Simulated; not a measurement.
`CC[Si]SC` + NH₃ → `CS[Si]N` + `CC`  (ligand exchange at the Si–C bond)

Calculated with an electronic-structure code (gas phase, PBE0-D4/def2-TZVP geometries, no zero-point term in ΔE). CCSD(T)/CBS adds triple-zeta CCSD(T) − MP2 to the extrapolated MP2 energy (def2 sets, frozen cores). This one scheme is used for every species. Functionals use def2-TZVPP. Each species was taken in one conformer, which may not be the lowest.

```tsv
level	ΔE (kJ/mol)
CAM-B3LYP	-134.5
CCSD(T)/def2-TZVPP	-118.3
```

Q: What does CCSD(T)/CBS give? (Best estimate.)

A: Computed: -118.3 kJ/mol. The listed levels differ from it by -16.2, 0.0 kJ/mol.

Largest T1 diagnostic among the species: 0.014.

The D4 term adds +10.1 kJ/mol with B3LYP and +6.0 kJ/mol with PBE0; it sums over pairs of atoms, weighted by their polarisabilities, and B3LYP, whose exchange is more repulsive, gets the larger term. From PBE to PBE0 (25 % exact exchange), in def2-TZVPP and without D4, ΔE moves by −3.2 kJ/mol. In def2-TZVPP, CCSD(T) changes the Hartree–Fock value by +22.8 kJ/mol (the triples alone add +3.5 kJ/mol) and MP2 changes it by +20.0 kJ/mol.

B3LYP here is the variant with VWN-RPA as its local correlation; programs differ in this.

CCSD(T)/CBS has its own doubt, a few kJ/mol and more with outer-core shells, so smaller differences from it don't rank the levels.

Wall-clock times of runs on species here (4 to 13 atoms): PBE0-D4/def2-TZVPP single point (4 runs), 0.46 to 3.3 s each; PBE0-D4/def2-TZVP vibrational analysis (4 runs), 7.5 s to 3.1 min each. They ran on 2 to 4 threads of various AMD EPYC and Arm Neoverse processors (where recorded). Some hosts were shared with other jobs. The program was a development build.
